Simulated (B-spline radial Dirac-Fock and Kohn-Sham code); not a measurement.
Z = 101 (mendelevium), transition energy 959 keV. These are calculated numbers from an atomic code on a B-spline grid; the model is a Dirac-Hartree-Slater potential of the neutral atom with a Latter tail (no hole, which puts coefficients of high multipoles low close above an edge), finite nucleus with surface currents. Subshells that would emit electrons below 1 keV are left out.

Q: A pure transition shows α(K) = 0.378, L1/L2 = 3.23 and L1/L3 = 7.18. What is its multipolarity?
A. E1
B. M1
C. E3
D. E2
E. M4
F. M2
G. E4
H. M3

A: E. For comparison, α(K), L1/L2, L1/L3 are E1 0.00459, 5.87, 17.4; E2 0.0139, 1.58, 12.4; E3 0.0310, 0.921, 11.4; E4 0.0593, 0.680, 9.53; M1 0.0734, 6.27, 325; M2 0.151, 5.24, 71.5; M3 0.242, 4.03, 17.4.
